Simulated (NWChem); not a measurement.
```
             SMILES       formula  geometry optimised at
-  ----------------  ------------  ---------------------
A            [Si]=S  SiS, singlet          PBE0/def2-SVP
B             C=CBr        C2H3Br          PBE0/def2-SVP
C  FC(F)(F)C(F)(F)F          C2F6          PBE0/def2-SVP
D         C#CC(=C)C          C5H6          PBE0/def2-SVP
```

Q: Rank by dipole moment, lowest first, as NWChem gives it at B3LYP/def2-SVPD. Flexible species stand in one conformer each, which need not be the lowest.

A: C (0.00 D), D (0.50 D), B (1.40 D), A (1.80 D)
